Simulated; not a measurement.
Caution: the highest occupied level lies above zero, a sign of self-interaction error and of too few diffuse functions. Caution: the restricted solution is unstable towards spin-unrestricted or complex orbitals, so a lower solution exists and this singlet may not be the ground state.  By single points with CAM-B3LYP-D3(BJ)/def2-SVP this is an excited spin state. Its broken-symmetry solution at this geometry lies 0.44 eV above the relaxed state of multiplicity 3.

**NV- centre in C33NH36, multiplicity 1 (charge -1, multiplicity 1)**

Level of theory: CAM-B3LYP-D3(BJ)/def2-SVP // PBE-D3(BJ)/def2-SVP.

HOMO: 0.14 eV
fall of the energy when the singlet is solved spin-unrestricted: 0.723 eV
<S²> of the broken-symmetry singlet: 0.948
total energy: -36253.32 eV

```xyz
70

N     -1.0503    -1.0692     1.0683
C     -0.8619     0.9551    -0.9550
C      1.0129    -1.0530    -1.1237
C      1.0151     1.1236     1.0562
C     -1.7854    -1.8099     0.0504
C     -1.7067    -0.0240    -1.7444
C     -1.7852    -0.0521     1.8100
C     -1.7060     1.7435     0.0255
C     -0.0087    -1.8418    -1.8524
C     -0.0508    -1.8107     1.8091
C      0.0520     1.7943    -1.7929
C     -0.0080     1.8508     1.8442
C      1.7411    -1.7736    -0.0207
C      1.8015     0.0001    -1.8403
C      1.7424     0.0192     1.7749
C      1.8021     1.8404     0.0020
C     -2.6203    -0.8822    -0.8472
C     -2.6200     0.8462     0.8830
C     -0.8826    -2.6734    -0.8678
C     -0.8769    -0.8925    -2.6979
C     -0.8822     0.8652     2.6744
C     -0.8763     2.6963     0.8950
C      0.8389    -2.6549     0.8711
C      0.8392    -0.8737     2.6544
C      0.8998     0.8908    -2.7116
C      0.8999     2.7119    -0.8881
C      2.6134    -0.8580     0.8572
C      2.6481     0.8853    -0.8846
C     -3.5276     0.0011    -0.0009
C     -0.0073    -3.5720    -0.0030
C     -0.0008     0.0047    -3.5851
C     -0.0070    -0.0005     3.5723
C     -0.0005     3.5846    -0.0013
C      3.5256     0.0048    -0.0051
H     -2.5096    -2.5323     0.5444
H     -2.3967     0.5929    -2.3906
H     -2.5093    -0.5468     2.5320
H     -2.3958     2.3906    -0.5908
H      0.4399    -2.6081    -2.5757
H     -0.5451    -2.5354     2.5333
H     -0.5684     2.4606    -2.4580
H      0.4383     2.5744     2.6119
H      2.4671    -2.5103    -0.5034
H      2.5548    -0.4772    -2.5530
H      2.4694     0.4985     2.5130
H      2.5563     2.5534     0.4778
H     -3.2316    -1.5405    -1.5039
H     -3.2311     1.5027     1.5417
H     -1.5788    -3.2958    -1.4756
H     -1.5684    -1.4908    -3.3369
H     -1.5784     1.4724     3.2975
H     -1.5683     3.3346     1.4936
H      1.4984    -3.2636     1.5310
H      1.4982    -1.5346     3.2626
H      1.5385     1.5324    -3.3626
H      1.5386     3.3634    -1.5292
H      3.2333    -1.5145     1.5122
H      3.2909     1.5295    -1.5283
H     -4.1595     0.6493    -0.6483
H     -4.2078    -0.6227     0.6222
H      0.6451    -4.2127    -0.6378
H     -0.6367    -4.2444     0.6234
H      0.6304    -0.6255    -4.2518
H     -0.6446     0.6337    -4.2399
H      0.6453     0.6337     4.2137
H     -0.6365    -0.6275     4.2441
H      0.6307     4.2507     0.6295
H     -0.6444     4.2400    -0.6296
H      4.1840     0.6327     0.6392
H      4.1836    -0.6393    -0.6338
```
Charge -1, spin multiplicity 1.
